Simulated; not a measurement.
Question: Species: Rn LXIX. Configuration: [Ar]. Calculated with a radial shooting solver on a logarithmic mesh with Libxc functionals: Dirac Kohn-Sham, LB94 model potential, spin-unpolarised, spherical densities, finite nucleus; Fermi nuclear charge, rms radius 5.6915 fm. Some entries of the table are withheld. Estimate them.

orbital,occ.,eigenvalue (Ry),r(max) (bohr)
1s1/2,2,(1),0.009120
2s1/2,2,-1726.973,0.05343
2p1/2,2,-1682.167,0.03869
2p3/2,4,-1475.611,0.04681
3s1/2,2,-678.5270,(2)
3p1/2,2,-661.4230,0.1343
3p3/2,4,-607.2488,0.1489
3d3/2,0,(3),(4)
3d5/2,0,(5),(6)
4s1/2,0,-358.4589,0.2921

Answer: 
(1) 1s1/2 eigenvalue (Ry): -7667.257
(2) 3s1/2 r(max) (bohr): 0.1454
(3) 3d3/2 eigenvalue (Ry): -584.5278
(4) 3d3/2 r(max) (bohr): 0.1127
(5) 3d5/2 eigenvalue (Ry): -572.3077
(6) 3d5/2 r(max) (bohr): 0.1167

The run behind this needed 0.08 s on one thread (processor not recorded).
